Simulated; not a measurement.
Reactions of `[F][GeH2][SiH3]`.

Calculated with an electronic-structure code (gas phase, PBE0-D4/def2-TZVP geometries, no zero-point term in ΔE). CBS: MP2 limit from def2 TZ/QZ plus the TZ coupled-cluster correction, frozen cores. This one scheme is used for every species. DFT in def2-TZVPP. B3LYP here is the variant with VWN-RPA as its local correlation; programs differ in this. For Br, Ge outer-core shells are correlated without core-valence functions, which leaves a few kJ/mol of doubt a bond. Scalar relativity is left out up to krypton. One conformer a species, not always the lowest.

```csv
reaction,ωB97X-V (kJ/mol),B3LYP-D4 (kJ/mol),PBE-D4 (kJ/mol),CCSD(T)/CBS(def2) (kJ/mol)
`[F][GeH2][SiH3]` + `[OH][GeH2][SiH](O)F` → `[OH][GeH2][GeH2][F]` + `O[SiH](F)[SiH3]`,1,0,1,2
`[F][GeH2][SiH3]` + `OB(F)O[SiH3]` → `[SiH3][O][GeH2][SiH3]` + `OB(F)F`,10,9,9,5
`[F][GeH2][SiH3]` + `CSC(C)(C)C` → `[CH3][GeH]([F])[SiH3]` + `CC(C)(C)S`,-44,-44,-43,-48
`[F][GeH2][SiH3]` + H–F → `[F][GeH2][F]` + SiH₄,-65,-60,-45,-53
`[F][GeH2][SiH3]` + `CC(=N)[SiH3]` → `C/C([SiH3])=N\[SiH3]` + `[F][GeH3]`,-11,-15,-1,-11
`[F][GeH2][SiH3]` + `FB(S)S` → `[F][GeH2][SiH2]S` + `FBS`,10,9,12,7
`[F][GeH2][SiH3]` + `BO[SiH](C)C` → `C[SiH](C)O[SiH3]` + `[BH2][GeH2][F]`,61,65,78,57
`[F][GeH2][SiH3]` + HBr → `[F][GeH2][Br]` + SiH₄,-74,-72,-63,-71
`[F][GeH2][SiH3]` + `O[SiH3]` → `[SiH3]O[SiH3]` + `[F][GeH3]`,-90,-90,-66,-90
`[F][GeH2][SiH3]` + `NCC1CC1` → `N[CH2][GeH2][SiH3]` + `FC1CC1`,127,124,118,129
```

Largest T1 diagnostic: 0.014, for `FBS`.

Wall times of runs on species here (2 to 18 atoms): PBE-D4/def2-TZVPP single point (29 runs), 0.2 to 6.5 s each on 2 to 4 threads, plus one NVIDIA H100 GPU for 2 of the runs; PBE0-D4/def2-TZVP vibrational analysis (20 runs), 1.2 s to 5.1 min each on 2 to 4 threads. They ran on various AMD EPYC, Arm Neoverse and Intel Xeon processors (where recorded). Some hosts and some GPUs were shared with other jobs. The program was a development build.
